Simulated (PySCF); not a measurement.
C7H9N.
Z-matrix (Å and degrees, GFN2-xTB geometry), rows numbered from 1:
```
C 
N   1  1.2551
C   2  1.3851  1  123.35
C   3  1.3331  2  123.18  1   -47.43
C   4  1.4944  3  123.61  2  -173.52
C   5  1.4963  4  112.46  3    -8.60
C   6  1.3208  5  123.55  4     8.54
C   7  1.4948  6  123.79  5     0.17
H   1  1.0806  2  118.32  3   176.77
H   1  1.0941  2  124.54  3    -3.95
H   4  1.0824  3  119.89  2     3.16
H   5  1.0970  4  109.28  3  -130.62
H   5  1.0987  4  109.74  3   113.43
H   6  1.0815  5  115.80  4  -171.66
H   7  1.0817  6  120.59  5   179.84
H   8  1.0957  3  109.34  2   -54.89
H   8  1.0964  3  108.76  2    60.81
```

PySCF, density fitting, gas phase, GFN2-xTB geometry. The standard run uses grid level 2 after a coarse-grid start, the def2-universal JK fitting basis (with tight functions added where the orbital basis needs them), an energy threshold of 1e-9 Eh and DIIS. The changed runs have no coarse-grid stage.

**Question.** Standard PBE0/def2-SVPD: E = -326.244685 Eh, HOMO -6.398 eV, LUMO -0.902 eV, dipole 1.251 D, 14 cycles (coarse-grid cycles included). What changes at PBE0/def2-SVPD with: fitting basis def2-universal-jkfit?

**Answer.** E = -326.244687 Eh (-0.002 mEh), HOMO -6.398 eV (0.000), LUMO -0.902 eV (0.000), dipole 1.251 D (0.000), 11 SCF cycles. The result matches the standard run within 0.02 mEh and 0.003 eV.

The cycles:
```
cycle   1  E = -326.2006266976  dE =  1.198e+00  |g| = 3.874e-01  |ddm| = 8.904e+00
cycle   2  E = -326.1777165252  dE =  2.291e-02  |g| = 5.017e-01  |ddm| = 3.081e+00
cycle   3  E = -326.2424742742  dE = -6.476e-02  |g| = 9.600e-02  |ddm| = 1.537e+00
cycle   4  E = -326.2442664604  dE = -1.792e-03  |g| = 4.246e-02  |ddm| = 2.252e-01
cycle   5  E = -326.2446333238  dE = -3.669e-04  |g| = 1.419e-02  |ddm| = 1.299e-01
cycle   6  E = -326.2446809676  dE = -4.764e-05  |g| = 4.672e-03  |ddm| = 4.622e-02
cycle   7  E = -326.2446865281  dE = -5.561e-06  |g| = 1.095e-03  |ddm| = 1.179e-02
cycle   8  E = -326.2446868150  dE = -2.869e-07  |g| = 2.901e-04  |ddm| = 2.705e-03
cycle   9  E = -326.2446868349  dE = -1.993e-08  |g| = 1.032e-04  |ddm| = 7.445e-04
cycle  10  E = -326.2446868376  dE = -2.708e-09  |g| = 2.911e-05  |ddm| = 3.021e-04
cycle  11  E = -326.2446868378  dE = -1.783e-10  |g| = 1.066e-05  |ddm| = 1.015e-04
```

Wall-clock times with 17 atoms in the input: PBE0/def2-SVPD NMR shielding, 32 s; TDDFT PBE0/def2-SVPD, 46 s. They ran on one thread of Arm Neoverse V2. The times give a sense of scale, and aren't a controlled comparison. The hosts were shared with other jobs, which can slow a run.
